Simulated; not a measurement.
Compare A (`O[SiH2]C[SiH2]S`) with its isomer B (`C[SiH](S)O[SiH3]`).

Program: an electronic-structure code. Geometries: PBE0-D4/def2-TZVP. ΔE: electronic, gas phase. CCSD(T)/CBS is the MP2 limit (def2-TZVPP, def2-QZVPP) plus CCSD(T) − MP2 in def2-TZVPP, frozen cores. DFT in def2-TZVPP. B3LYP here is the variant with VWN-RPA as its local correlation; programs differ in this. One conformer a species, not always the lowest.

A:

```xyz
13

O    -2.4522    1.7230    0.2272
Si   -0.8300    1.4691    0.0750
C    -0.3767   -0.3417    0.1349
Si    1.4545   -0.6995    0.0909
S     1.9136   -2.7742    0.3622
H    -3.0200    1.4552   -0.4957
H    -0.3277    2.0417   -1.2062
H    -0.2175    2.1846    1.2191
H    -0.8451   -0.8564   -0.7123
H    -0.7906   -0.7785    1.0503
H     2.0254   -0.2157   -1.1933
H     2.1525   -0.0367    1.2210
H     1.3137   -3.1710   -0.7731
```

B:

Z-matrix (Å, degrees):
```
C
Si 1 1.854
H 1 1.093 2 110.9
H 1 1.093 2 110.1 3 119.7
H 1 1.092 2 110.8 3 -120.4
S 2 2.141 1 106.4 3 57.0
O 2 1.637 1 110.9 3 -63.9
H 2 1.482 1 112.6 3 176.9
H 6 1.344 2 94.5 1 170.4
Si 7 1.640 2 139.9 1 94.3
H 10 1.483 7 107.5 2 -171.7
H 10 1.486 7 110.7 2 -52.2
H 10 1.485 7 110.5 2 68.8
```

Problem. Which is lower in electronic energy at CCSD(T)/CBS, and by how much? (Estimate.)

Solution. The program gave: B, by 115.3 kJ/mol.

Problem. Give E(B) − E(A) in kJ/mol with ωB97M-V, B2PLYP, CCSD(T)/def2-TZVPP, CCSD/def2-TZVPP, B3LYP, HF/def2-TZVPP, MP2/def2-TZVPP. (Estimate.)

Solution. The calculation gave: ωB97M-V -115.3, B2PLYP -119.1, CCSD(T)/def2-TZVPP -115.3, CCSD/def2-TZVPP -117.6, B3LYP -118.1, HF/def2-TZVPP -133.5, MP2/def2-TZVPP -116.2. None reverses the order clearly.

Largest T1 diagnostic: 0.011.

In def2-TZVPP, CCSD(T) changes the Hartree–Fock value by +18.2 kJ/mol (the triples alone add +2.4 kJ/mol) and MP2 changes it by +17.3 kJ/mol. From PBE to PBE0 (25 % exact exchange), in def2-TZVPP and without D4, E(B) − E(A) moves by −4.4 kJ/mol.

Wall-clock times of runs on species here (13 atoms): PBE0-D4/def2-TZVPP single point (2 runs), 5 to 6.5 s each; wB97M-V/def2-TZVPP single point (2 runs), 18 to 23 s each; MP2/def2-QZVPP single point (2 runs), 36 to 42 s each; PBE0-D4/def2-TZVP relaxation (2 runs), 35 s to 6.5 min each; CCSD(T)/def2-TZVPP single point (2 runs), 5.5 to 6.6 min each. They ran on 4 threads of Arm Neoverse V1. The hosts were shared with other jobs. The program was a development build.
